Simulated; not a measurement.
## Nudged elastic band run: CH3BFS, charge +1

input.yaml

```yaml
crystal:
  periodic: [false, false, false]
  atoms:
    - { symbol: C, position_ang: [-0.542722, 1.205337, -0.262805] }
    - { symbol: S, position_ang: [0.985399, 0.664411, -0.119878] }
    - { symbol: B, position_ang: [0.656006, -1.213234, 0.266842] }
    - { symbol: F, position_ang: [-0.585274, -1.53824, 0.310823] }
    - { symbol: H, position_ang: [-0.707305, 2.280237, -0.491882] }
    - { symbol: H, position_ang: [-1.420286, 0.531693, -0.138178] }
    - { symbol: H, position_ang: [1.614181, -1.930206, 0.435078] }
total_charge: 1
basis:
  gaussian: { orbitals: def2-SVP }
hamiltonian:
  xc: lda
neb:
  order_check: false
  images: 7
  f_tol: 0.05
  max_iterations: 60
  initial_path: idpp
  final_atoms:
    - { symbol: C, position_ang: [-0.542105, 1.20222628, -0.26201694] }
    - { symbol: S, position_ang: [0.98391274, 0.65585437, -0.11990061] }
    - { symbol: B, position_ang: [0.6050301, -1.202561, 0.26323668] }
    - { symbol: F, position_ang: [1.6402692, -1.92944439, 0.43377186] }
    - { symbol: H, position_ang: [-0.70085804, 2.27814647, -0.49079698] }
    - { symbol: H, position_ang: [-1.42767444, 0.53971104, -0.13879264] }
    - { symbol: H, position_ang: [-0.55857557, -1.54393475, 0.31449862] }
```

Run as:

```bash
$ dft run input.yaml --threads 1 --pin off --max-ram 2048MiB --backend cpu --events-out ev --progress --plain --runs-dir out
```

Output, in part (warnings, iteration lines, the closing report on the highest movable image, with atoms numbered from 0):

```
NEB end point (image 0): max|allowed force component| = 2.679e-3 eV/Å (the criterion of neb.relax_end_points is 1.000e-2)
NEB end point (image 8): max|allowed force component| = 4.378e-3 eV/Å (the criterion of neb.relax_end_points is 1.000e-2)
NEB iter   1: max|band force component| = 6.864e-1 eV/Å  barrier→ = 0.2457 eV  barrier← = 0.2519 eV  Δτ_max = 0.1933 Å  (238 SCF iters)
NEB iter   2: max|band force component| = 1.259e0 eV/Å  barrier→ = 0.2645 eV  barrier← = 0.2708 eV  Δτ_max = 0.1015 Å  (210 SCF iters)
NEB iter   3: max|band force component| = 8.563e-1 eV/Å  barrier→ = 0.1848 eV  barrier← = 0.1911 eV  Δτ_max = 0.0501 Å  (198 SCF iters)
NEB iter   4: max|band force component| = 2.377e-1 eV/Å  barrier→ = 0.1653 eV  barrier← = 0.1716 eV  CI = image 4  Δτ_max = 0.0523 Å  (196 SCF iters)
NEB iter   5: max|band force component| = 1.690e-1 eV/Å  barrier→ = 0.1569 eV  barrier← = 0.1632 eV  CI = image 4  Δτ_max = 0.0371 Å  (198 SCF iters)
NEB iter   6: max|band force component| = 8.365e-2 eV/Å  barrier→ = 0.1537 eV  barrier← = 0.1600 eV  CI = image 4  Δτ_max = 0.0090 Å  (203 SCF iters)
NEB iter   7: max|band force component| = 4.409e-2 eV/Å  barrier→ = 0.1534 eV  barrier← = 0.1597 eV  CI = image 4  Δτ_max = 0.0000 Å  (364 SCF iters)
Total energy: -15227.43263259 eV, -559.5978277230 hartree
Atom 0 at    -0.369242     1.276453     0.251452 Å, force     0.029892    -0.041150    -0.033467 eV/Å
Atom 1 at     0.684165     0.574691    -0.765538 Å, force    -0.020598     0.032364     0.014052 eV/Å
Atom 2 at     0.446825    -1.296510    -0.294710 Å, force    -0.005424    -0.024496     0.006721 eV/Å
Atom 3 at    -0.477404    -1.899728    -0.940611 Å, force     0.004688     0.014323    -0.001609 eV/Å
Atom 4 at    -0.444711     2.385016     0.221390 Å, force    -0.002441     0.001793     0.002730 eV/Å
Atom 5 at    -1.010887     0.724428     0.971176 Å, force    -0.008988     0.014582     0.011585 eV/Å
Atom 6 at     1.171253    -1.764352     0.556841 Å, force     0.002871     0.002586    -0.000012 eV/Å
Dipole moment:    -0.022791     0.463431     0.407174 e Å
```

The run converged. A vibrational analysis at the climbing image gives one clearly imaginary mode, 110i cm⁻¹: a first-order saddle point. Limits of this set-up: the dipole of an ion depends on the origin.

Final band (atoms are numbered from 1 in the order of the input):

| image | path coordinate (Å) | energy (kcal/mol) | dihedral C1–S2–B3–F4 (°) |
| --- | --- | --- | --- |
| 0 | 0.00 | 0.0 | 0 |
| 1 | 0.47 | 0.5 | 22 |
| 2 | 0.95 | 1.7 | 44 |
| 3 | 1.42 | 3.0 | 66 |
| 4 | 1.89 | 3.5 | 88 |
| 5 | 2.39 | 3.0 | 111 |
| 6 | 2.88 | 1.7 | 133 |
| 7 | 3.37 | 0.4 | 156 |
| 8 | 3.86 | -0.1 | 180 |

Time of the run: 58 s on 1 thread of Arm Neoverse V1, with other jobs on the host, peak memory 0.15 GiB.
